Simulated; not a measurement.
Species: Sg I. Configuration: [Rn] 5f14 6d4 7s2 (the NIST ground configuration). All-electron calculation, scalar-relativistic Kohn-Sham, PBE, spin-polarised, spherical densities, finite nucleus; open shells are filled with parallel spins first (spin-orbit coupling, left out, can overturn this in heavy ions); Fermi nuclear charge, rms radius 5.97 fm (estimated from 0.836 A^(1/3) + 0.57 fm); hard spherical wall at 12 bohr. Program: a radial shooting solver on a logarithmic mesh with Libxc functionals.

Local quantities along the radius. ELF = 1/(1 + alpha^2) is the electron localisation function; alpha = (tau - tau_W)/tau_unif compares the Pauli kinetic energy density with that of the uniform gas (summed over spins); r v_xc is r times the local exchange-correlation potential of spin up (hartree bohr); s = |grad rho|/(2 (3 pi^2)^(1/3) rho^(4/3)) is the reduced gradient; -r V(r) is the screened charge that the Kohn-Sham potential of spin up presents (atomic units). tau is taken from the large components.

r (bohr)	ELF	alpha	r v_xc	s	-r V(r)
0.001457	0.999	0.02546	-0.2397	0.8299	104.8
0.002007	0.999	0.03517	-0.2809	0.7596	104.4
0.002764	0.997	0.05251	-0.3286	0.7209	103.7
0.003837	0.992	0.08782	-0.3812	0.7127	102.9
0.005284	0.974	0.1643	-0.4307	0.7333	101.8
0.007277	0.891	0.3497	-0.4715	0.7697	100.3
0.01002	0.620	0.7832	-0.4998	0.7651	98.39
0.01391	0.350	1.364	-0.5237	0.5888	95.86
0.01916	0.422	1.169	-0.6082	0.3349	92.74
0.02638	0.685	0.6781	-0.7659	0.2970	88.86
0.03633	0.735	0.6006	-0.8748	0.4122	84.04
0.05043	0.456	1.093	-0.8882	0.4649	78.04
0.06945	0.400	1.224	-0.9693	0.2317	71.14
0.09565	0.684	0.6801	-1.210	0.2581	63.33
0.1317	0.516	0.9684	-1.218	0.4277	54.64
0.1828	0.395	1.237	-1.260	0.1855	45.24
0.2518	0.707	0.6442	-1.530	0.2879	36.14
0.3468	0.423	1.169	-1.341	0.5330	27.63
0.4775	0.446	1.115	-1.354	0.2190	20.08
0.6629	0.624	0.7767	-1.500	0.3650	13.36
0.9129	0.467	1.067	-1.362	0.4894	8.326
1.257	0.502	0.9961	-1.276	0.5853	5.038
1.731	0.429	1.153	-1.148	0.7797	3.009
2.403	0.384	1.267	-1.028	0.8445	1.802
3.31	0.458	1.089	-0.8913	1.166	1.131
4.558	0.266	1.659	-0.6294	2.207	0.6750
6.277	0.037	5.079	-0.4577	5.154	0.4621
8.714	0.001	34.38	-0.2270	17.54	0.2272

On this mesh the ELF has minima near r = 0.016, 0.059, 0.16, 0.41, 2.0 bohr, which separate the shells, and maxima near 0.031 (0.75), 0.096 (0.68), 0.25 (0.71), 0.56 (0.63), 1.3 (0.50), 3.3 (0.46).

Timing: the calculation behind this took 0.34 s of wall time on one thread (processor not recorded).
